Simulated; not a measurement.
Excited configurations of No3+: one electron is placed in a higher orbital outside [Rn] 5f12. The ground configuration is [Rn] 5f13. Method: scalar-relativistic Kohn-Sham, PBE, spin-polarised, spherical densities, point nucleus; open shells are filled with parallel spins first (spin-orbit coupling, left out, can overturn this in heavy ions); computed with a radial shooting solver on a logarithmic mesh with Libxc functionals. Excitation = E - E(ground); binding = E(ion) - E, where the ion is the core of charge +4; n* = 4/sqrt(2 binding) in atomic units, and the quantum defect is n - n*.

outer orbital  excitation (eV)  binding (eV)     n*  quantum defect  <r> (bohr)
6d                      13.983        30.788  2.659           3.341       2.182
6f                      30.639        14.131  3.925           2.075       4.348
7s                      13.200        31.571  2.626           4.374       2.758
7p                      21.593        23.177  3.065           3.935       3.489
7d                      29.252        15.518  3.745           3.255       4.795
7f                      35.417         9.354  4.824           2.176       7.512

The Delta-SCF ionisation energy is 44.770 eV (NIST Atomic Spectra Database: 41.5 eV, semi-empirical). Self-interaction in the functional shifts the binding energies and quantum defects, so they are the method's values and not measured ones. Open shells are spherical and high-spin; term and fine-structure splittings are not resolved. Spin-orbit splitting is averaged out at the scalar-relativistic level.

Time and hardware: 8 timed runs behind this took 0.4 to 0.59 s of wall time each (median 0.43 s), on one thread (processor not recorded).
